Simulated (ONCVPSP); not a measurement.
**curium: ONCV pseudisation with PBEsol, scalar-relativistic reference atom.**

- Element: curium
- Generator: ONCVPSP 4.0.1
- Type: optimised norm-conserving Vanderbilt (ONCV)
- Functional: PBEsol
- Relativity: scalar-relativistic
- Frozen core: [Xe] 4f14 5d10
- Valence charge: 18
- Reference configuration: 5f7 6s2 6p6 6d1 7s2
- Partial waves: 6s+7s: rc 2.50 bohr, ncon 4, nbas 7, qcut 4 1/bohr, 2 projectors; 6p: rc 2.85 bohr, ncon 4, nbas 7, qcut 6 1/bohr, 1 projector; 6d: rc 3.10 bohr, ncon 3, nbas 8, qcut 4.8 1/bohr, 2 projectors, debl 2.7 Ha; 5f: rc 1.55 bohr, ncon 4, nbas 9, qcut 13.3 1/bohr, 2 projectors, debl 1.2 Ha
- Local potential: polynomial inside 1.00 bohr (lpopt 5, dvloc0 0 Ha)
- Core correction: Teter function, fcfact 5.75, rcfact 1.75

Estimate the cutoffs (Ha) at which the residual kinetic energy of the hardest occupied pseudo-wave falls to 1 and 0.1 mHa per electron.

58 Ha and 66 Ha.

What does a ghost test show?

Ghosts flagged at negative energy: s at -285.2 eV, p at -179.8 eV; GHOST(+) flagged for d at 37.5 eV. A true bound ghost makes a file unfit for plane-wave use.

Which valence shell sets the plane-wave cutoff?

5f: 58 Ha for 1 mHa per electron, against 6 Ha for 7s.

Its largest configuration-test error is -29 meV (5f7 6s2 6p6 6d1 7s0). 1 of 4 tests not solved or not reliable.

The ONCVPSP run behind this took 8.2 s on one thread (processor not recorded).
